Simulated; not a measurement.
Isolated molecules relaxed with PBE0-D4/def2-TZVP; ΔE leaves out vibrations. CBS: MP2 limit from def2 TZ/QZ plus the TZ coupled-cluster correction, frozen cores. This one scheme is used for every species. DFT in def2-TZVPP. For Se outer-core shells are correlated without core-valence functions, which leaves a few kJ/mol of doubt a bond. Scalar relativity is left out up to krypton. One conformer a species, not always the lowest.

`C[Se]BCl` + `[AlH3]` → `C[Se][BH][AlH2]` + HCl  (formal exchange of groups at a B–Cl bond)

```json
{"level": "r2SCAN", "ΔE (eV)": "0.99"}
{"level": "HF/CBS(def2)", "ΔE (eV)": "1.11"}
```

Question: What does CCSD(T)/CBS give? (Estimate.)

Answer: the program gave: +0.96 eV. The listed levels differ from it by 0.03, 0.15 eV.

Largest T1 diagnostic among the species: 0.014.

In def2-TZVPP, CCSD(T) changes the Hartree–Fock value by −0.16 eV (the triples alone add −0.01 eV) and MP2 changes it by −0.05 eV.

CCSD(T)/CBS has its own doubt, a few kJ/mol and more with outer-core shells, so smaller differences from it don't rank the levels.

Wall times of runs on species here (2 to 10 atoms): PBE0-D4/def2-TZVPP single point (4 runs), 0.2 to 2.4 s each; PBE0-D4/def2-TZVP relaxation (4 runs), 0.65 to 76 s each. They ran on 2 to 4 threads of Arm Neoverse V1 or Intel Xeon 6975P-C (where recorded). Some hosts were shared, and the program was a development build.
